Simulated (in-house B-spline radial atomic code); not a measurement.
Checks on a self-consistent run for Pa3+, [Xe] 4f14 5d9 5f2 6s2 6p6 8g1. Computed with a radial B-spline atomic code at the basis-set limit: Dirac-Hartree-Fock, average of configuration, Fermi nucleus of rms radius 5.69952 fm.

```json
{"orbital": "1s1/2", "q": "2", "ε (Eh)": "-4169.35984", "<1/r>": "120.093", "<r²>": "0.00027017", "small-component weight": "0.12408"}
{"orbital": "2s1/2", "q": "2", "ε (Eh)": "-783.58544", "<1/r>": "30.3016", "<r²>": "0.00398497", "small-component weight": "0.0292"}
{"orbital": "2p1/2", "q": "2", "ε (Eh)": "-754.35106", "<1/r>": "30.2156", "<r²>": "0.00275905", "small-component weight": "0.029304"}
{"orbital": "2p3/2", "q": "4", "ε (Eh)": "-620.96403", "<1/r>": "22.4896", "<r²>": "0.00392234", "small-component weight": "0.024903"}
{"orbital": "3s1/2", "q": "2", "ε (Eh)": "-201.25103", "<1/r>": "11.0511", "<r²>": "0.0257249", "small-component weight": "0.010025"}
{"orbital": "3p1/2", "q": "2", "ε (Eh)": "-188.00851", "<1/r>": "10.9467", "<r²>": "0.0231865", "small-component weight": "0.0099669"}
{"orbital": "3p3/2", "q": "4", "ε (Eh)": "-157.03982", "<1/r>": "8.91484", "<r²>": "0.0292901", "small-component weight": "0.0086913"}
{"orbital": "3d3/2", "q": "4", "ε (Eh)": "-136.09897", "<1/r>": "8.79715", "<r²>": "0.0220815", "small-component weight": "0.0085453"}
{"orbital": "3d5/2", "q": "6", "ε (Eh)": "-129.82847", "<1/r>": "8.38135", "<r²>": "0.023711", "small-component weight": "0.0082199"}
{"orbital": "4s1/2", "q": "2", "ε (Eh)": "-53.68613", "<1/r>": "4.72029", "<r²>": "0.119649", "small-component weight": "0.0035949"}
{"orbital": "4p1/2", "q": "2", "ε (Eh)": "-47.69794", "<1/r>": "4.60899", "<r²>": "0.119722", "small-component weight": "0.0034952"}
{"orbital": "4p3/2", "q": "4", "ε (Eh)": "-39.56736", "<1/r>": "3.93435", "<r²>": "0.146429", "small-component weight": "0.0030401"}
{"orbital": "4d3/2", "q": "4", "ε (Eh)": "-29.96335", "<1/r>": "3.74321", "<r²>": "0.146932", "small-component weight": "0.0028158"}
{"orbital": "4d5/2", "q": "6", "ε (Eh)": "-28.45210", "<1/r>": "3.59828", "<r²>": "0.155651", "small-component weight": "0.0026963"}
{"orbital": "5s1/2", "q": "2", "ε (Eh)": "-13.46015", "<1/r>": "2.06554", "<r²>": "0.523317", "small-component weight": "0.0011108"}
{"orbital": "5p1/2", "q": "2", "ε (Eh)": "-11.04815", "<1/r>": "1.9578", "<r²>": "0.57045", "small-component weight": "0.0010249"}
{"orbital": "5p3/2", "q": "4", "ε (Eh)": "-9.14530", "<1/r>": "1.71582", "<r²>": "0.694177", "small-component weight": "0.00087457"}
{"orbital": "4f5/2", "q": "6", "ε (Eh)": "-15.81067", "<1/r>": "3.31793", "<r²>": "0.150658", "small-component weight": "0.0023392"}
{"orbital": "4f7/2", "q": "8", "ε (Eh)": "-15.42603", "<1/r>": "3.26357", "<r²>": "0.155011", "small-component weight": "0.0022901"}
{"orbital": "5d3/2", "q": "3.6", "ε (Eh)": "-5.52593", "<1/r>": "1.49926", "<r²>": "0.88574", "small-component weight": "0.00069583"}
{"orbital": "5d5/2", "q": "5.4", "ε (Eh)": "-5.23647", "<1/r>": "1.44612", "<r²>": "0.939826", "small-component weight": "0.00065957"}
{"orbital": "5f5/2", "q": "0.85714", "ε (Eh)": "-1.62122", "<1/r>": "0.974994", "<r²>": "2.0899", "small-component weight": "0.00032042"}
{"orbital": "5f7/2", "q": "1.1429", "ε (Eh)": "-1.59271", "<1/r>": "0.957264", "<r²>": "2.16376", "small-component weight": "0.00031028"}
{"orbital": "6s1/2", "q": "2", "ε (Eh)": "-3.33502", "<1/r>": "0.886376", "<r²>": "2.48029", "small-component weight": "0.00027814"}
{"orbital": "6p1/2", "q": "2", "ε (Eh)": "-2.52979", "<1/r>": "0.805987", "<r²>": "2.96245", "small-component weight": "0.0002367"}
{"orbital": "6p3/2", "q": "4", "ε (Eh)": "-2.15819", "<1/r>": "0.710593", "<r²>": "3.65231", "small-component weight": "0.00019285"}
{"orbital": "8g7/2", "q": "0.44444", "ε (Eh)": "-0.12598", "<1/r>": "0.0643237", "<r²>": "511.264", "small-component weight": "3.5401e-06"}
{"orbital": "8g9/2", "q": "0.55556", "ε (Eh)": "-0.12603", "<1/r>": "0.0643897", "<r²>": "510.8", "small-component weight": "3.5479e-06"}
```

Electron-electron repulsion V_ee = 9612.7279 hartree.

What total energy follows from the eigenvalues?

The eigenvalues count the repulsion twice, so E = Σqε - V_ee = -17655.836 - 9612.728 = -27268.564 hartree; the run printed -27268.564.

Does the Dirac virial theorem hold?

For a point nucleus E = -2c²Σq·w, with w the small-component weight. Here Σq·w = 0.72543 and c = 137.0360, so the ratio E/(-2c²Σq·w) is 1.000840; the finite nucleus accounts for the departure from 1.

What diamagnetic shielding (Lamb formula) and susceptibility (Langevin formula) do the radii give?

σ = (α²/3)Σq<1/r> = 769.622/(3·137.036²) = 13661 ppm, and χ = -0.79199×10⁻⁶·Σq<r²> = -442.9×10⁻⁶ cm³/mol with Σq<r²> = 559.2 bohr². Both are non-relativistic formulas without the paramagnetism of open shells; for so heavy an element the full relativistic shielding is larger by tens of per cent and can be twice as large.

Timing: the run behind this took 7.5 s (wall time) on one thread (processor not recorded).
